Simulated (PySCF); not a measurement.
Which is lower?

The two ends of one reaction step of C$_{3}$H$_{8}$Si, singlet (PBE0-D4/def2-TZVP).

A:

```xyz
12
angstrom
Si -1.1647 0.1620 1.1153
C -0.5266 -1.4329 0.3802
H -1.6999 1.0599 0.0543
H -2.2628 -0.1023 2.0853
H -0.0830 0.8924 1.8312
C 1.3706 1.6028 -1.3261
C 2.0935 0.7380 -1.7301
H -0.1240 -2.0849 1.1583
H -1.3256 -1.9706 -0.1348
H 0.2668 -1.2216 -0.3390
H 0.7270 2.3716 -0.9666
H 2.7390 -0.0286 -2.0904
```

B:

Si1  (-0.977, -0.114, 1.260)
C2  (-0.343, -0.843, -0.354)
H3  (-1.599, 1.220, 1.044)
H4  (-2.007, -1.030, 1.820)
H5  (0.116, 0.033, 2.257)
C6  (1.258, 1.071, -0.698)
C7  (0.708, -0.071, -1.086)
H8  (0.027, -1.855, -0.140)
H9  (-1.208, -1.000, -1.012)
H10  (0.978, 1.566, 0.227)
H11  (2.018, 1.560, -1.296)
H12  (1.041, -0.508, -2.027)
(Å)

Computed with PySCF 2.14 with density fitting (its default auxiliary sets; JK sets also for MP2 and CCSD(T)) (basis: def2-TZVPP); correlated methods freeze the cores. B3LYP uses VWN-RPA correlation.

Q: Which structure is lower at CCSD(T), and by how much? (Judge from chemistry; the value comes from the calculation.)

A: By the calculation: B, by 138.9 kJ/mol (electronic energy, against the other). By their contacts, A is a complex of CH₆Si ([CH3][SiH3]) + C₂H₂ (C#C) and B is C₃H₈Si (C=CC[SiH3]).

All methods give the same order:

| method | E(B) − E(A) (kJ/mol) |
| --- | --- |
| SPW92 | -191.9 |
| PBE-D4 | -158.5 |
| r2SCAN-D4 | -155.6 |
| PBE0-D4 | -166.8 |
| B3LYP-D4 | -144.5 |
| BHLYP-D4 | -152.6 |
| wB97M-V | -146.1 |
| HF | -128.2 |
| MP2 | -135.6 |
| CCSD | -138.6 |
| CCSD(T) | -138.9 |

No T1 diagnostic of these runs exceeds 0.012.

Labels in which every atom is bracketed show which atoms are joined, not bond orders.

For scale, one of the runs: CCSD(T)/def2-TZVPP, 247 basis functions, launched by `OMP_NUM_THREADS=4 python run.py`. The run took 14 min on 4 CPU threads of an Arm Neoverse V2 (shared host), with 4.7 GiB of host memory at its peak.
